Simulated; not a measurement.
C₂H₆BFO, closed shell: a nudged elastic band.

The input file, in.yaml:

```yaml
crystal:
  periodic: [false, false, false]
  atoms:
    - {symbol: B, position_ang: [-0.422245, 0.009180, 1.158951]}
    - {symbol: C, position_ang: [0.461540, 0.152647, -0.133513]}
    - {symbol: C, position_ang: [-0.157408, -0.404692, -1.410226]}
    - {symbol: O, position_ang: [-0.169690, 0.627860, 2.338142]}
    - {symbol: H, position_ang: [0.604408, 1.193335, 2.312288]}
    - {symbol: F, position_ang: [-1.496027, -0.778424, 1.155225]}
    - {symbol: H, position_ang: [1.415714, -0.353970, 0.069485]}
    - {symbol: H, position_ang: [0.733197, 1.207111, -0.268778]}
    - {symbol: H, position_ang: [-1.084711, 0.115321, -1.660781]}
    - {symbol: H, position_ang: [0.519045, -0.306076, -2.261936]}
    - {symbol: H, position_ang: [-0.403721, -1.462391, -1.298858]}
basis:
  gaussian: {orbitals: cc-pVDZ}
hamiltonian: {xc: pbe0, dispersion: d4}
neb:
  images: 3
  climbing: false
  max_iterations: 40
  initial_path: idpp
  f_tol: 0.02
  final_atoms:
    - {symbol: B, position_ang: [-0.976832, -0.562148, 2.217226]}
    - {symbol: C, position_ang: [0.930861, 0.415426, -0.363553]}
    - {symbol: C, position_ang: [-0.203076, 0.022961, -1.294932]}
    - {symbol: O, position_ang: [-1.454845, 0.519234, 2.456918]}
    - {symbol: H, position_ang: [0.580640, 1.074389, 0.435242]}
    - {symbol: F, position_ang: [-0.479025, -1.718615, 1.975372]}
    - {symbol: H, position_ang: [1.394341, -0.461793, 0.096420]}
    - {symbol: H, position_ang: [1.718134, 0.949074, -0.900760]}
    - {symbol: H, position_ang: [-0.659629, 0.901734, -1.755211]}
    - {symbol: H, position_ang: [0.147590, -0.628393, -2.098762]}
    - {symbol: H, position_ang: [-0.998058, -0.511967, -0.767961]}
```

Launched with

```bash
dft run in.yaml --threads 4 --pin off --events-out ev --progress --plain --max-ram 9574MiB
```

Output of the program:

```
Functional definition: PBE0
  name "PBE0"
  cite "Adamo & Barone, J. Chem. Phys. 110, 6158 (1999) doi:10.1063/1.478522"
  cite "Perdew, Burke & Ernzerhof, Phys. Rev. Lett. 77, 3865 (1996) doi:10.1103/PhysRevLett.77.3865"
  parent pbe
  parameter a = 0.25
  parameter kappa = 0.804
  parameter beta = 0.06672455060314922
  exchange = (1 - a)*pbe_x(kappa = kappa, mu = beta*pi^2/3) + a*exact_x
  correlation = pbe_c(beta = beta)
1041 factors; integrals over basis functions are off by at most 3.6e-4 eV
mean field evaluation 1: about -7599.9427 eV, gradient 6.1e1 eV
mean field evaluation 2: about -7597.0547 eV, gradient 7.2e1 eV
mean field evaluation 4: about -7607.4128 eV, gradient 2.4e0 eV
mean field evaluation 8: about -7607.4796 eV, gradient 8.8e-2 eV
mean field evaluation 16: about -7607.4796 eV, gradient 8.2e-6 eV
mean field -7607.47963794 eV, -279.5697201593 hartree, gradient 8.2e-6 eV, S^2 0.000000; 0 other end points of the search recorded, 0 dependent functions left out
the calculation of the forces begins
reference -7607.47966278 eV, -279.5697210722 hartree; 20, 20 occupied and 80, 80 virtual orbitals, 1041 factors
1041 factors; integrals over basis functions are off by at most 5.0e-4 eV
mean field evaluation 32: about -7606.1658 eV, gradient 3.9e-5 eV
mean field -7606.16575409 eV, -279.5214358183 hartree, gradient 3.9e-5 eV, S^2 0.000000; 0 other end points of the search recorded, 0 dependent functions left out
the calculation of the forces begins
reference -7606.16578098 eV, -279.5214368065 hartree; 20, 20 occupied and 80, 80 virtual orbitals, 1041 factors
WARN: NEB end point (image 0): max|allowed force component| = 4.364e-1 eV/Å (the criterion of neb.relax_end_points is 1.000e-2). That is over neb.f_tol: it is no minimum, so the barrier can be far off. Relax it first
WARN: NEB end point (image 4): max|allowed force component| = 3.905e-1 eV/Å (the criterion of neb.relax_end_points is 1.000e-2). That is over neb.f_tol: it is no minimum, so the barrier can be far off. Relax it first
1041 factors; integrals over basis functions are off by at most 4.4e-4 eV
mean field -7603.39352540 eV, -279.4195582931 hartree, gradient 4.0e-5 eV, S^2 0.000000; 0 other end points of the search recorded, 0 dependent functions left out
the calculation of the forces begins
reference -7603.39354994 eV, -279.4195591951 hartree; 20, 20 occupied and 80, 80 virtual orbitals, 1041 factors
1041 factors; integrals over basis functions are off by at most 9.7e-4 eV
mean field evaluation 64: about -7601.4787 eV, gradient 1.9e-4 eV
mean field -7601.47871236 eV, -279.3491902121 hartree, gradient 4.7e-5 eV, S^2 0.000000; 0 other end points of the search recorded, 0 dependent functions left out
the calculation of the forces begins
reference -7601.47873895 eV, -279.3491911891 hartree; 20, 20 occupied and 80, 80 virtual orbitals, 1041 factors
1042 factors; integrals over basis functions are off by at most 9.8e-4 eV
mean field -7604.35681568 eV, -279.4549585580 hartree, gradient 1.3e-5 eV, S^2 0.000000; 0 other end points of the search recorded, 0 dependent functions left out
the calculation of the forces begins
reference -7604.35684237 eV, -279.4549595389 hartree; 20, 20 occupied and 80, 80 virtual orbitals, 1042 factors
NEB iter   1: max|band force component| = 4.901e0 eV/Å  barrier→ = 5.9874 eV  barrier← = 4.6594 eV  Δτ_max = 0.2000 Å  (136 SCF iters)
NEB iter   2: max|band force component| = 4.350e0 eV/Å  barrier→ = 4.8365 eV  barrier← = 3.5085 eV  Δτ_max = 0.2000 Å  (91 SCF iters)
NEB iter   3: max|band force component| = 3.895e0 eV/Å  barrier→ = 3.8650 eV  barrier← = 2.5369 eV  Δτ_max = 0.1016 Å  (100 SCF iters)
NEB iter   4: max|band force component| = 2.666e0 eV/Å  barrier→ = 3.3065 eV  barrier← = 1.9785 eV  Δτ_max = 0.1016 Å  (89 SCF iters)
NEB iter   5: max|band force component| = 2.570e0 eV/Å  barrier→ = 2.8646 eV  barrier← = 1.5366 eV  Δτ_max = 0.0508 Å  (90 SCF iters)
NEB iter   6: max|band force component| = 1.948e0 eV/Å  barrier→ = 2.6214 eV  barrier← = 1.2934 eV  Δτ_max = 0.1042 Å  (93 SCF iters)
NEB iter   7: max|band force component| = 1.358e0 eV/Å  barrier→ = 2.2642 eV  barrier← = 0.9362 eV  Δτ_max = 0.2000 Å  (89 SCF iters)
NEB iter   8: max|band force component| = 1.796e0 eV/Å  barrier→ = 2.0103 eV  barrier← = 0.6823 eV  Δτ_max = 0.0998 Å  (97 SCF iters)
NEB iter   9: max|band force component| = 1.212e0 eV/Å  barrier→ = 1.7867 eV  barrier← = 0.4586 eV  Δτ_max = 0.0970 Å  (88 SCF iters)
NEB iter  10: max|band force component| = 6.108e-1 eV/Å  barrier→ = 1.6455 eV  barrier← = 0.3174 eV  Δτ_max = 0.0993 Å  (91 SCF iters)
NEB iter  11: max|band force component| = 1.168e0 eV/Å  barrier→ = 1.7779 eV  barrier← = 0.4498 eV  Δτ_max = 0.0503 Å  (88 SCF iters)
NEB iter  12: max|band force component| = 3.343e-1 eV/Å  barrier→ = 1.6163 eV  barrier← = 0.2883 eV  Δτ_max = 0.0998 Å  (93 SCF iters)
NEB iter  13: max|band force component| = 1.600e-1 eV/Å  barrier→ = 1.5387 eV  barrier← = 0.2107 eV  Δτ_max = 0.0961 Å  (93 SCF iters)
NEB iter  14: max|band force component| = 1.428e-1 eV/Å  barrier→ = 1.5409 eV  barrier← = 0.2128 eV  Δτ_max = 0.0488 Å  (92 SCF iters)
NEB iter  15: max|band force component| = 5.041e-2 eV/Å  barrier→ = 1.5377 eV  barrier← = 0.2097 eV  Δτ_max = 0.0110 Å  (85 SCF iters)
NEB iter  16: max|band force component| = 3.484e-2 eV/Å  barrier→ = 1.5382 eV  barrier← = 0.2101 eV  Δτ_max = 0.0204 Å  (71 SCF iters)
NEB iter  17: max|band force component| = 8.271e-2 eV/Å  barrier→ = 1.5405 eV  barrier← = 0.2124 eV  Δτ_max = 0.0102 Å  (85 SCF iters)
NEB iter  18: max|band force component| = 5.135e-2 eV/Å  barrier→ = 1.5416 eV  barrier← = 0.2136 eV  Δτ_max = 0.0102 Å  (76 SCF iters)
NEB iter  19: max|band force component| = 1.440e-2 eV/Å  barrier→ = 1.5425 eV  barrier← = 0.2145 eV  highest movable image's point: of a kind that is not told: the force calls were inconclusive, a negative curvature could not be distinguished from the path's own, the only one lies far off the path, or fixed occupations may fill a level only in part  Δτ_max = 0.0000 Å  (594 SCF iters)
Total energy: -7606.07738539 eV, -279.5181883288 hartree
Atom 0 at    -0.888244    -0.493690     1.872554 Å, force    -0.218028    -0.099295     0.325084 eV/Å
Atom 1 at     0.764981     0.398742    -0.114127 Å, force     0.100210     0.124036    -0.076077 eV/Å
Atom 2 at    -0.084372    -0.024745    -1.307924 Å, force     0.012816     0.035690     0.006156 eV/Å
Atom 3 at    -0.646132     0.309148     2.748435 Å, force    -0.143587    -0.079448     0.215766 eV/Å
Atom 4 at     0.216034     0.613837     0.825723 Å, force     0.064492    -0.125587    -0.376436 eV/Å
Atom 5 at    -1.263112    -1.422329     1.050475 Å, force     0.021512    -0.031488     0.007507 eV/Å
Atom 6 at     1.548040    -0.340478     0.115779 Å, force     0.024573     0.046208    -0.002501 eV/Å
Atom 7 at     1.264403     1.360225    -0.291704 Å, force     0.136041     0.073788    -0.147200 eV/Å
Atom 8 at    -1.074613     0.457251    -1.310250 Å, force     0.032537     0.050611    -0.006992 eV/Å
Atom 9 at     0.413940     0.254540    -2.248785 Å, force    -0.011498    -0.047222    -0.014186 eV/Å
Atom 10 at    -0.250822    -1.112599    -1.340178 Å, force    -0.019068     0.052706     0.068878 eV/Å
Dipole moment:     0.008208    -0.195083    -0.379844 e Å

[the SCF lines of later steps are left out]
```

Hardware: 4 CPU threads of an Arm Neoverse V2, shared host. Wall time about 85 s.
